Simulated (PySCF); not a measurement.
C$_{4}$H$_{12}$Si, charge +1, doublet, geometry from GFN2-xTB (a state made from the parent by changing its charge; the spin is typed, not shown lowest); WB97X/6-31G in PySCF.

This input is right and runs as meant.

The PySCF input:
```python
from pyscf import gto, scf, dft

mol = gto.M(
    atom='''
C    -0.67711892   -1.08180973   -1.45041309
Si    0.00000000    0.00000000    0.00000000
C     0.21985601    1.71350242   -0.86491228
C    -1.24107524   -0.43088326    1.41653533
C     1.69833815   -0.20080944    0.89879004
H    -1.66124579   -0.75784599   -1.77610039
H    -0.74380925   -2.11493410   -1.12275818
H     0.00524492   -1.01545661   -2.29251058
H     0.49809965    2.45437331   -0.12137873
H    -0.71985364    2.00266353   -1.32587101
H     0.98814373    1.68771292   -1.63211453
H    -2.25393721   -0.24909667    1.06981413
H    -1.16238239   -1.46887464    1.72623150
H    -1.03598392    0.20261311    2.27430641
H     1.75059264   -1.18982003    1.34407518
H     2.49964681   -0.09034253    0.17432278
H     1.83548446    0.53900772    1.68198342
''',
    basis='6-31g',
    charge=1,
    spin=1,
    verbose=5,
)

mf = dft.UKS(mol)
mf.xc = 'wb97x'
mf.kernel()
```

It converges to -448.68766 Eh.

Edit:
```diff
     basis='6-31g',
-    charge=1,
+    charge=2,
     spin=1,
```

Question: What does the program do after this edit?

Answer: The charge was typed as 2. The program stops before any SCF cycle: `RuntimeError: Electron number 48 and spin 1 are not consistent`.

Edit:
```diff
-H     0.49809965    2.45437331   -0.12137873
+H     0.26159256    1.82463305   -0.75338225
```

Question: Predict the outcome of the edited job.

Answer: Atom 9 was placed far too close to atom 3. The run ends without an error, but with the wrong result: -438.68314 Eh against -448.68766 Eh for the correct input (10.00 Eh). Signs: nuclear repulsion 260.19 Eh in place of 242.12 Eh.

Edit:
```diff
-H     0.00524492   -1.01545661   -2.29251058
+H     0.00524492   -1.01545661
```

Question: What does the program do after this edit?

Answer: The z coordinate of atom 8 was lost. The program stops before any SCF cycle: `ValueError: Coordinates error in H     0.00524492   -1.01545661`.

Edit:
```diff
     charge=1,
-    spin=1,
+    spin=3,
 )
```

Question: What happens when this is run?

Answer: The spin was typed as 3, another state of the same parity. The run ends without an error, but with the wrong result: -448.39588 Eh against -448.68766 Eh for the correct input (183.1 kcal/mol). Signs: electrons (alpha, beta) 26, 23 in place of 25, 24; <S^2> 3.76 in place of 0.76.
